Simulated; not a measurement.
All-electron atom: Hs VI in [Rn] 5f14 6d3 (the NIST ground configuration). Calculated with a radial shooting solver on a logarithmic mesh with Libxc functionals: scalar-relativistic Kohn-Sham, BLYP, spin-polarised, spherical densities, finite nucleus; open shells are filled with parallel spins first (spin-orbit coupling, left out, can overturn this in heavy ions); Fermi nuclear charge, rms radius 5.97 fm (estimated from 0.836 A^(1/3) + 0.57 fm).

Radial electron density D(r) = 4 pi r^2 rho(r):

| r (bohr) | D(r) (e/bohr) | spin D(r) |
|---|---|---|
| 0.001139 | 62.16 | -0.000244 |
| 0.001532 | 82.39 | -0.000314 |
| 0.002059 | 105.8 | -0.000388 |
| 0.002769 | 130.2 | -0.000454 |
| 0.003723 | 151.8 | -0.000501 |
| 0.005045 | 165.3 | -0.000529 |
| 0.006783 | 165.4 | -0.000574 |
| 0.00912 | 153.6 | -0.000719 |
| 0.01226 | 142.0 | -0.000943 |
| 0.01648 | 149.9 | -0.000438 |
| 0.02234 | 186.4 | 0.00438 |
| 0.03004 | 220.9 | 0.0216 |
| 0.04038 | 211.7 | 0.0616 |
| 0.05429 | 179.0 | 0.117 |
| 0.07358 | 195.5 | 0.130 |
| 0.09893 | 221.0 | 0.0426 |
| 0.133 | 171.7 | -0.0136 |
| 0.1788 | 152.1 | 0.153 |
| 0.2404 | 168.0 | 0.188 |
| 0.3258 | 100.8 | -0.00504 |
| 0.4381 | 65.92 | 0.370 |
| 0.589 | 65.02 | 0.347 |
| 0.7919 | 41.50 | -0.0834 |
| 1.065 | 22.86 | 1.14 |
| 1.443 | 10.72 | 2.46 |
| 1.94 | 3.396 | 1.74 |
| 2.608 | 0.6429 | 0.511 |
| 3.507 | 0.05764 | 0.0547 |
| 4.715 | 0.001592 | 0.00158 |

D(r) has 5 maxima, at r = 0.00587, 0.0331, 0.0951, 0.226, 0.522 bohr, and minima at 0.0131, 0.0588, 0.164, 0.438 bohr, inside which lie 1.78, 10.61, 30.33, 62.97 electrons.

The run behind this took 0.48 s on one thread (processor not recorded).
